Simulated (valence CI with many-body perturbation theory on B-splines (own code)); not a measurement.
## E1 transitions of At⁵³⁺

Calculated by configuration interaction combined with many-body perturbation theory (CI+MBPT): four valence electrons over a frozen Dirac-Fock core [Ar] 3d10, radial functions for each j: 11 s, 11 p, 10 d, 8 f, 5 g, 2 h, with the one-electron correlation potential Σ1, the two-electron term Σ2, the three-electron term Σ3, Breit, model QED; selected CI, second order for the rest, scaled by the run's own slope (own B-spline code, finite nucleus).

No measured spectrum was set against this ion. As an estimate, large intervals hold to a few tenths of a per cent, small ones and those within an open d or f shell to about a per cent. Among the levels kept, up to 420 cm⁻¹ of a level comes from second order outside the variational space, and about a tenth of that is noise between levels of different J, which matters for small intervals.

Lines 51 to 100 of 576 in falling wavelength, among levels below 1028.3 eV, chosen from the strongest by gf and those to the six lowest levels. Wavelengths and rates use the calculated energies. Electric multipoles are in the length gauge, E1 and E2 with the static RPA response of the core. Weak lines are less certain than strong ones. Lines between different terms over intervals too small for the method are left out, as are lines whose strength nearly cancels. Where a level lies close to another of its J and parity, the split of strength between their lines is uncertain. The highest levels of a list are the least certain.

Levels are named by their leading jj configuration (3d3/2^4 stands for four electrons in 3d with j = 3/2), which in mixed levels can hold well under half, so a name can repeat and another be missing. Letters in brackets count levels of one name in rising energy.

| λ vac (nm) | Upper | Lower | A (s⁻¹) | log gf | Branch % |
| --- | --- | --- | --- | --- | --- |
| 9.164 | (4s 4p1/2 4p3/2 4f7/2) J=5 [c] | (4s^2 4p3/2 4f7/2) J=5 | 2.76e+10 | -0.42 | 2.1 |
| 9.122 | (4p1/2^2 4p3/2 4d5/2) J=2 | (4s 4p1/2 4p3/2 4d5/2) J=3 [b] | 2.62e+10 | -0.79 | 2.1 |
| 9.101 | (4s 4p1/2 4p3/2 4d5/2) J=4 [b] | (4s^2 4p3/2 4d5/2) J=4 | 1.52e+10 | -0.77 | 2.7 |
| 9.095 | (4s 4p1/2 4p3/2 4f7/2) J=4 [d] | (4s^2 4p3/2 4f7/2) J=5 | 3.34e+10 | -0.43 | 1.8 |
| 9.079 | (4s 4p1/2 4p3/2 4d5/2) J=2 [d] | (4s^2 4p3/2 4d5/2) J=3 | 3.69e+10 | -0.64 | 1.3 |
| 9.049 | (4p1/2^2 4p3/2 4d5/2) J=3 | (4s 4p1/2 4p3/2 4d5/2) J=4 [c] | 3.38e+10 | -0.54 | 2.0 |
| 8.950 | (4s 4p1/2^2 4p3/2) J=1 | (4s^2 4p1/2 4p3/2) J=2 | 5.91e+10 | -0.67 | 5.3 |
| 8.941 | (4s 4p1/2 4p3/2 4f7/2) J=3 [c] | (4s^2 4p3/2 4f7/2) J=4 | 2.97e+10 | -0.60 | 1.5 |
| 8.825 | (4p1/2 4p3/2^3) J=1 | (4s 4p3/2^3) J=2 | 5.90e+10 | -0.68 | 1.4 |
| 8.792 | (4p1/2 4p3/2^3) J=2 | (4s 4p3/2^3) J=2 | 3.50e+10 | -0.69 | 1.1 |
| 8.780 | (4s 4p1/2 4p3/2^2) J=2 [b] | (4s^2 4p3/2^2) J=2 | 3.46e+10 | -0.70 | 1.7 |
| 8.765 | (4p1/2^2 4p3/2 4d5/2) J=2 | (4s 4p1/2 4p3/2 4d5/2) J=3 [a] | 4.51e+10 | -0.59 | 3.6 |
| 8.703 | (4s 4p1/2 4p3/2 4d5/2) J=3 [c] | (4s^2 4p3/2 4d5/2) J=4 | 3.57e+10 | -0.55 | 1.7 |
| 8.645 | (4p1/2^2 4p3/2^2) J=2 | (4s 4p1/2 4p3/2^2) J=3 | 7.86e+10 | -0.36 | 4.6 |
| 8.626 | (4s 4p1/2^2 4p3/2) J=1 | (4s^2 4p1/2 4p3/2) J=1 | 1.64e+10 | -1.26 | 1.5 |
| 8.606 | (4s 4p1/2 4p3/2 4d5/2) J=4 [c] | (4s^2 4p3/2 4d5/2) J=4 | 1.70e+10 | -0.77 | 1.1 |
| 8.605 | (4p1/2^2 4p3/2 4d5/2) J=4 | (4s 4p1/2 4p3/2 4d5/2) J=5 | 7.85e+10 | -0.11 | 8.1 |
| 8.560 | (4p1/2^2 4p3/2 4d5/2) J=3 | (4s 4p1/2 4p3/2 4d5/2) J=4 [b] | 3.73e+10 | -0.54 | 2.2 |
| 8.543 | (4s 4p1/2 4p3/2 4d3/2) J=2 [d] | (4s^2 4p3/2 4d3/2) J=3 | 4.36e+10 | -0.62 | 0.8 |
| 8.466 | (4p1/2^2 4p3/2 4d3/2) J=3 | (4s 4p1/2 4p3/2 4d3/2) J=4 | 8.82e+10 | -0.18 | 6.0 |
| 8.414 | (4p1/2^2 4p3/2 4d3/2) J=2 | (4s 4p1/2 4p3/2 4d3/2) J=3 [a] | 6.13e+10 | -0.49 | 7.7 |
| 7.921 | (4p1/2^2 4p3/2 4d5/2) J=4 | (4s 4p1/2 4p3/2 4d5/2) J=4 [a] | 3.17e+10 | -0.57 | 3.2 |
| 7.842 | (4p1/2^2 4p3/2 4d3/2) J=1 | (4s 4p1/2 4p3/2 4d3/2) J=2 [a] | 5.44e+10 | -0.82 | 4.6 |
| 7.044 | (4s 4p1/2^2 4d3/2) J=1 | (4s 4p1/2^2 4p3/2) J=1 | 3.51e+10 | -1.11 | 38.9 |
| 6.863 | (4s 4p1/2^2 4d3/2) J=2 | (4s 4p1/2^2 4p3/2) J=1 | 3.40e+09 | -1.92 | 3.8 |
| 6.625 | (4s^2 4p1/2 4d3/2) J=2 | (4s^2 4p1/2 4p3/2) J=2 | 2.66e+10 | -1.06 | 93.1 |
| 6.611 | (4s 4p1/2 4d3/2 4d5/2) J=4 [b] | (4s 4p1/2 4p3/2 4d5/2) J=4 [b] | 3.13e+10 | -0.73 | 6.3 |
| 6.601 | (4s 4p1/2^2 4d5/2) J=2 | (4s^2 4p1/2 4d3/2) J=2 | 1.93e+09 | -2.20 | 0.4 |
| 6.445 | (4s^2 4p1/2 4d3/2) J=2 | (4s^2 4p1/2 4p3/2) J=1 | 1.97e+09 | -2.21 | 6.9 |
| 6.396 | (4s 4p1/2^2 4d3/2) J=1 | (4s 4p1/2^2 4p3/2) J=2 | 1.07e+10 | -1.70 | 11.9 |
| 6.247 | (4s 4p1/2^2 4d3/2) J=2 | (4s 4p1/2^2 4p3/2) J=2 | 4.26e+10 | -0.90 | 47.4 |
| 6.180 | (4s 4p1/2 4d3/2 4d5/2) J=5 | (4s 4p1/2 4p3/2 4d5/2) J=5 | 4.55e+10 | -0.54 | 23.3 |
| 5.756 | (4s^2 4p1/2 4d3/2) J=1 | (4s^2 4p1/2 4p3/2) J=1 | 2.05e+10 | -1.51 | 0.5 |
| 5.690 | (4s 4p1/2 4p3/2 4f7/2) J=4 [b] | (4s 4p1/2 4p3/2 4d5/2) J=4 [b] | 5.41e+10 | -0.63 | 6.4 |
| 5.644 | (4s 4p1/2 4p3/2 4f7/2) J=2 [a] | (4s 4p1/2 4p3/2 4d5/2) J=1 [a] | 1.12e+11 | -0.57 | 15.3 |
| 5.623 | (4s 4p1/2 4p3/2 4f7/2) J=2 [b] | (4s 4p1/2 4p3/2 4d5/2) J=1 [b] | 7.26e+10 | -0.76 | 9.6 |
| 5.620 | (4s 4p1/2 4p3/2 4f7/2) J=4 [b] | (4s 4p1/2 4p3/2 4d5/2) J=3 [b] | 3.61e+10 | -0.81 | 4.3 |
| 5.593 | (4s 4p1/2^2 4f7/2) J=3 | (4s 4p1/2^2 4d5/2) J=2 | 2.43e+11 | -0.10 | 72.1 |
| 5.545 | (4s 4p1/2 4p3/2 4f7/2) J=3 [b] | (4s 4p1/2 4p3/2 4d5/2) J=2 [b] | 1.09e+11 | -0.46 | 15.6 |
| 5.536 | (4s 4p1/2 4p3/2 4f7/2) J=3 [c] | (4s 4p1/2 4p3/2 4d5/2) J=3 [c] | 5.69e+10 | -0.74 | 3.0 |
| 5.526 | (4s 4p1/2 4d3/2 4d5/2) J=3 [d] | (4s 4p1/2 4p3/2 4d3/2) J=2 [d] | 5.43e+10 | -0.76 | 2.4 |
| 5.519 | (4s 4p1/2 4d3/2 4d5/2) J=4 [b] | (4s 4p1/2 4p3/2 4d3/2) J=3 [c] | 6.68e+10 | -0.56 | 13.5 |
| 5.518 | (4s 4p1/2 4p3/2 4f7/2) J=4 [c] | (4s 4p1/2 4p3/2 4d5/2) J=4 [c] | 6.90e+10 | -0.55 | 5.3 |
| 5.518 | (4s^2 4p1/2 4f7/2) J=4 | (4s^2 4p1/2 4d5/2) J=3 | 2.38e+11 | -0.01 | 99.8 |
| 5.500 | (4s 4p1/2 4p3/2 4f7/2) J=3 [a] | (4s 4p1/2 4p3/2 4d5/2) J=2 [a] | 1.27e+11 | -0.39 | 11.6 |
| 5.496 | (4s^2 4p1/2 4f7/2) J=3 | (4s^2 4p1/2 4d5/2) J=2 | 2.88e+11 | -0.04 | 87.1 |
| 5.495 | (4s 4p1/2 4p3/2 4f5/2) J=4 [a] | (4s 4p1/2 4p3/2 4d5/2) J=4 [a] | 3.91e+10 | -0.80 | 2.2 |
| 5.482 | (4s 4p1/2 4p3/2 4f7/2) J=4 [b] | (4s 4p1/2 4p3/2 4d5/2) J=3 [a] | 5.61e+10 | -0.64 | 6.7 |
| 5.481 | (4s 4p1/2 4p3/2 4f7/2) J=5 [c] | (4s 4p1/2 4p3/2 4d5/2) J=4 [c] | 6.65e+10 | -0.48 | 5.1 |
| 5.471 | (4s 4p1/2 4p3/2 4f7/2) J=3 [b] | (4s 4p1/2 4p3/2 4d5/2) J=3 [b] | 7.51e+10 | -0.63 | 10.8 |

Run time: a run of the calculation behind this took 2.8 min of wall time on one thread of Arm Neoverse V1. The host was shared, so the time is rough.
